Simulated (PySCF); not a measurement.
How do the members of this family differ from one of them?

PySCF, B3LYP/def2-SVPD, density fitting, gas phase; each molecule at its own PBE0-D3(BJ)/def2-SVP geometry, one conformer. Singlet excitations by full TDDFT with frozen cores, triplets by Tamm–Dancoff TDDFT and ionisation energies by ΔSCF, from the lowest of the holes tried. 

Reference: `[H][In]([H])[CH3]`, with HOMO energy -7.40 eV, LUMO energy -1.86 eV, lowest singlet excitation 4.46 eV, lowest triplet excitation 4.18 eV, mean polarisability 54.4 au, dipole moment 0.68 D and vertical ionisation energy 9.75 eV.

Changes against it:

```json
{"molecule": "[H][In]([H])[CH2]CC", "Δ HOMO energy (eV)": "+0.46", "Δ LUMO energy (eV)": "-0.02", "Δ lowest singlet excitation (eV)": "-0.43", "Δ lowest triplet excitation (eV)": "-0.41", "Δ mean polarisability (au)": "+26.3", "Δ dipole moment (D)": "+0.20", "Δ vertical ionisation energy (eV)": "-0.72"}
{"molecule": "[H][In]([H])[Cl]", "Δ HOMO energy (eV)": "-0.63", "Δ LUMO energy (eV)": "-0.49", "Δ lowest singlet excitation (eV)": "+0.17", "Δ lowest triplet excitation (eV)": "+0.28", "Δ mean polarisability (au)": "-1.3", "Δ dipole moment (D)": "+2.31", "Δ vertical ionisation energy (eV)": "+0.72"}
{"molecule": "[H][In]([H])[O]C", "Δ HOMO energy (eV)": "+0.31", "Δ LUMO energy (eV)": "-0.01", "Δ lowest singlet excitation (eV)": "-0.10", "Δ lowest triplet excitation (eV)": "-0.29", "Δ mean polarisability (au)": "+2.9", "Δ dipole moment (D)": "+1.07", "Δ vertical ionisation energy (eV)": "-0.23"}
{"molecule": "[H][In]([H])[N]=C=O", "Δ HOMO energy (eV)": "-0.25", "Δ LUMO energy (eV)": "-0.61", "Δ lowest singlet excitation (eV)": "-0.28", "Δ lowest triplet excitation (eV)": "-0.09", "Δ mean polarisability (au)": "+4.6", "Δ dipole moment (D)": "+3.70", "Δ vertical ionisation energy (eV)": "+0.22"}
{"molecule": "[H][In]([H])[CH2]C(C)C", "Δ HOMO energy (eV)": "+0.51", "Δ LUMO energy (eV)": "+0.04", "Δ lowest singlet excitation (eV)": "-0.42", "Δ lowest triplet excitation (eV)": "-0.40", "Δ mean polarisability (au)": "+36.5", "Δ dipole moment (D)": "+0.62", "Δ vertical ionisation energy (eV)": "-0.80"}
{"molecule": "[H][In]([H])[CH2]C", "Δ HOMO energy (eV)": "+0.48", "Δ LUMO energy (eV)": "-0.03", "Δ lowest singlet excitation (eV)": "-0.46", "Δ lowest triplet excitation (eV)": "-0.45", "Δ mean polarisability (au)": "+12.9", "Δ dipole moment (D)": "+0.22", "Δ vertical ionisation energy (eV)": "-0.64"}
{"molecule": "[H][In]([H])[O]CC", "Δ HOMO energy (eV)": "+0.38", "Δ LUMO energy (eV)": "+0.06", "Δ lowest singlet excitation (eV)": "-0.10", "Δ lowest triplet excitation (eV)": "-0.28", "Δ mean polarisability (au)": "+15.2", "Δ dipole moment (D)": "+0.89", "Δ vertical ionisation energy (eV)": "-0.35"}
{"molecule": "[H][In]([H])[I]", "Δ HOMO energy (eV)": "+0.35", "Δ LUMO energy (eV)": "-0.53", "Δ lowest singlet excitation (eV)": "-0.74", "Δ lowest triplet excitation (eV)": "-0.55", "Δ mean polarisability (au)": "+23.5", "Δ dipole moment (D)": "+1.63", "Δ vertical ionisation energy (eV)": "-0.32"}
{"molecule": "[H][In]([H])[C](F)(F)F", "Δ HOMO energy (eV)": "-0.66", "Δ LUMO energy (eV)": "-0.77", "Δ lowest singlet excitation (eV)": "-0.06", "Δ lowest triplet excitation (eV)": "-0.09", "Δ mean polarisability (au)": "-0.6", "Δ dipole moment (D)": "+1.87", "Δ vertical ionisation energy (eV)": "+0.70"}
{"molecule": "[H][In]([H])[C]#C", "Δ HOMO energy (eV)": "-0.13", "Δ LUMO energy (eV)": "-0.45", "Δ lowest singlet excitation (eV)": "-0.31", "Δ lowest triplet excitation (eV)": "-0.21", "Δ mean polarisability (au)": "+5.9", "Δ dipole moment (D)": "-0.41", "Δ vertical ionisation energy (eV)": "+0.05"}
{"molecule": "[H][In]([H])[S]C", "Δ HOMO energy (eV)": "+0.77", "Δ LUMO energy (eV)": "-0.02", "Δ lowest singlet excitation (eV)": "-0.27", "Δ lowest triplet excitation (eV)": "-0.71", "Δ mean polarisability (au)": "+23.2", "Δ dipole moment (D)": "+0.89", "Δ vertical ionisation energy (eV)": "-0.84"}
```

Rows whose labels were lost:

```
row  Δ HOMO energy (eV)  Δ LUMO energy (eV)  Δ lowest singlet excitation (eV)  Δ lowest triplet excitation (eV)  Δ mean polarisability (au)  Δ dipole moment (D)  Δ vertical ionisation energy (eV)
  P               +1.62               +0.38                             -0.60                             -1.31                       +24.6                -0.59                              -1.96
  Q               +0.79                0.00                             -0.71                             -0.69                       +26.3                +0.26                              -1.07
  R               +0.27               +0.05                             -0.16                             -0.16                       +26.8                +0.76                              -0.53
```

Which row belongs to which of `[H][In]([H])[CH](C)C`, `[H][In]([H])[N](C)C` and `[H][In]([H])[O]C(C)C`?

P = `[H][In]([H])[N](C)C`, Q = `[H][In]([H])[CH](C)C` and R = `[H][In]([H])[O]C(C)C`. P and Q are told apart most clearly by the vertical ionisation energy (-1.96 against -1.07 eV); P and R are told apart most clearly by the vertical ionisation energy (-1.96 against -0.53 eV); Q and R are told apart most clearly by the lowest singlet excitation (-0.71 against -0.16 eV); R lies nearest to the labelled row of `[H][In]([H])[O]CC`.

Which row has the smallest HOMO–LUMO gap and which the largest, and does the HOMO or the LUMO shift more there?

Smallest, counted from the reference: P, -1.24 eV (HOMO +1.62, LUMO +0.38), the larger shift being that of the HOMO. Largest: `[H][In]([H])[Cl]`, +0.14 eV (HOMO -0.63, LUMO -0.49), the larger shift being that of the HOMO.

Fit a straight line for the change of the vertical ionisation energy against that of the lowest triplet excitation over the labelled rows, and test it on P, Q and R.

Over the 11 labelled rows the slope is 1.85 eV/eV, the intercept +0.34 eV, r = 0.87 and the standard error 0.29 eV. P: predicted -2.08, computed -1.96 eV; Q: predicted -0.94, computed -1.07 eV; R: predicted +0.04, computed -0.53 eV. The mean miss is 0.27 eV, against 0.99 eV for guessing the labelled rows' mean: the line carries over to these rows.

Timing: 15 timed runs behind this (TDDFT B3LYP/def2-SVPD; inputs of 4 to 16 atoms) needed 11 s to 4.6 min of wall time each (median 33 s), on one thread of AMD EPYC or Arm Neoverse V1 (where recorded). Some hosts were shared with other jobs, which can slow a run.
